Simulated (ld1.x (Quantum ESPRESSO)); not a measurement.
Values are calculated unless marked as measured or tabulated.
# Hardness and transferability of assorted potentials

Generated with ld1.x 7.5 (TM, RRKJ, ultrasoft, PAW), atompaw 4.2 or ONCVPSP 4.0.1. The cutoff is in Ry: for ld1.x and atompaw files where the sum of valence levels is converged to 10 mRy in a Bessel basis, for ONCV files where the hardest occupied wave has 1 mHa per electron of residual kinetic energy. The error is the largest all-electron minus pseudo excitation energy over each file’s own four to seven test configurations (ionisations up to +4, promotions, holes and added fractions of an electron), all of which were solved. The labels leave out finer settings (local radius, basis sizes, second energies), which also bear on the numbers. Spin-polarised tests are not counted. The rows are a selection from randomly drawn settings: files with unsolved tests, undetermined cutoffs or missed reference levels are left out.

A true bound ghost makes a file unfit for plane-wave use even where its test errors are small: the radial tests pick states by their node count and pass the ghost by.

```csv
element,potential,cutoff (Ry),largest error (meV),bound ghosts
Sr,"TM, revPBE, fully relativistic, rc 3.05/4.20/2.75 (spd), local s, core correction no, reference 4d1 5s1 5p0",15,+286,none
Os,"TM, LDA (PZ), scalar-relativistic, rc 2.35/1.85/2.15 (spd), local s, core correction no, reference 5p6 5d6 6s2 6p0",40,-720,none
Rn,"TM, LDA (PZ), scalar-relativistic, rc 2.18/1.50/1.40 (spd), local smoothed, core correction yes, reference 6s2 6p5",140,-354,"s, d, p"
```

Task: Fill in the row for Pb: TM semilocal, PBE, scalar-relativistic, rc 1.75/2.25/2.15 (spd), local d, core correction yes, reference 6s2 6p2.

Result: cutoff 25 Ry, largest error -610 meV, bound ghosts: none.

Task: Fill in the row for Si: ultrasoft, PBE, scalar-relativistic, rc 1.50/1.70 (sp), local smoothed, core correction no, reference 3s2 3p2.

Result: cutoff 10 Ry, largest error +18 meV, bound ghosts: s.

Task: Fill in the row for Si: ultrasoft, LDA (PZ), scalar-relativistic, rc 1.65/1.75/1.60 (spd), local smoothed, core correction no, reference 3s2 3p2.

Result: cutoff 10 Ry, largest error +174 meV, bound ghosts: none.

Time and hardware: 6 timed runs behind this took 1.1 to 2.9 s of wall time each (median 1.8 s), on one thread (processor not recorded).
